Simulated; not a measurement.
Basis sets compared for W(NMe)2(OH)2 (C₂H₈N₂O₂W). The state is a singlet with charge 0. Geometry r2SCAN-D4/def2-SVP. The program on 4 threads of Arm Neoverse V1 on a shared host; times are rough, and most runs start from earlier orbitals.

Cartesian coordinates in Å:
```
C -1.279 1.832 -1.168
C 0.629 -0.332 2.419
N -0.594 0.588 -1.191
N 0.659 -0.747 1.061
O 2.037 -0.731 -1.592
O -0.682 -2.396 -1.015
W 0.350 -0.811 -0.675
H -0.763 2.579 -1.800
H -2.305 1.722 -1.563
H -1.357 2.250 -0.147
H 0.133 -1.090 3.054
H 1.654 -0.196 2.811
H 0.091 0.625 2.554
H 2.866 -0.912 -1.133
H -1.439 -2.381 -1.614
```

In the def2 sets W takes a core potential; there is no spin–orbit coupling.

| level | functions | energy (Eh) | HOMO (eV) | LUMO (eV) | wall time |
| --- | --- | --- | --- | --- | --- |
| PBE-D4/def2-SVP | 156 | -407.6173 | -5.35 | -1.07 | 2.2 s |
| PBE0-D4/def2-SVP | 156 | -407.5537 | -6.67 | -0.33 | 3.1 s |

Task: Estimate the rows for PBE-D4/def2-TZVP (with forces), PBE0-D4/def2-TZVP.

Result: 
```tsv
level	functions	energy (Eh)	HOMO (eV)	LUMO (eV)	wall time
PBE-D4/def2-TZVP (with forces)	274	-408.0331	-5.48	-1.23	4.2 s
PBE0-D4/def2-TZVP	274	-407.9684	-6.75	-0.45	5.5 s
```
